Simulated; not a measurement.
Consider the formal exchange of groups at the Si–N bond: `N[SiH2][CH2][GaH2]` + SiH₄ → `[SiH3][SiH2][CH2][GaH2]` + NH₃.

Isolated molecules relaxed with PBE0-D4/def2-TZVP; ΔE leaves out vibrations. CCSD(T)/CBS adds triple-zeta CCSD(T) − MP2 to the extrapolated MP2 energy (def2 sets, frozen cores). This one scheme is used for every species. Functionals use def2-TZVPP. For Ga outer-core shells are correlated without core-valence functions, which leaves a few kJ/mol of doubt a bond. Scalar relativity is left out up to krypton. Each species was taken in one conformer, which may not be the lowest.

(1) Is it downhill or uphill in electronic energy at CCSD(T)/CBS, and by how much? (Best estimate.)

(2) What do these levels give: PBE-D4, ωB97X-V, B2PLYP, PBE, PBE0, HF/def2-TZVPP, CCSD/def2-TZVPP, CCSD(T)/def2-TZVPP, HF/def2-QZVPP, MP2/def2-QZVPP, SCS-MP2/def2-QZVPP, MP2/CBS(def2)? (Best estimate.)

Largest T1 diagnostic among the species: 0.013.

Results:

(1) The program gave: Uphill: ΔE = +46.1 kJ/mol.

(2) The program gave: PBE-D4 27.5, ωB97X-V 47.3, B2PLYP 52.0, PBE 29.7, PBE0 35.7, HF/def2-TZVPP 66.9, CCSD/def2-TZVPP 49.8, CCSD(T)/def2-TZVPP 47.0, HF/def2-QZVPP 67.9, MP2/def2-QZVPP 53.6, SCS-MP2/def2-QZVPP 56.7, MP2/CBS(def2) 52.9 kJ/mol.

The D4 term adds −3.6 kJ/mol with B3LYP and −2.2 kJ/mol with PBE0; it sums over pairs of atoms, weighted by their polarisabilities, and B3LYP, whose exchange is more repulsive, gets the larger term. In def2-TZVPP, CCSD(T) changes the Hartree–Fock value by −20.0 kJ/mol (the triples alone add −2.8 kJ/mol) and MP2 changes it by −13.2 kJ/mol. From PBE to PBE0 (25 % exact exchange), in def2-TZVPP and without D4, ΔE moves by +6.0 kJ/mol.

B3LYP here is the variant with VWN-RPA as its local correlation; programs differ in this.

Wall-clock times of runs on species here (4 to 13 atoms): PBE-D4/def2-TZVPP single point (4 runs), 0.6 to 3.6 s each; wB97X-V/def2-TZVPP single point (4 runs), 1.9 to 13 s each; PBE0-D4/def2-TZVP relaxation (4 runs), 2 s to 2 min each; CCSD(T)/def2-TZVPP single point (4 runs), 1 s to 5.2 min each. They ran on 2 to 4 threads of various AMD EPYC and Arm Neoverse processors (where recorded). Some hosts were shared, so the times are rough. The program was a development build.
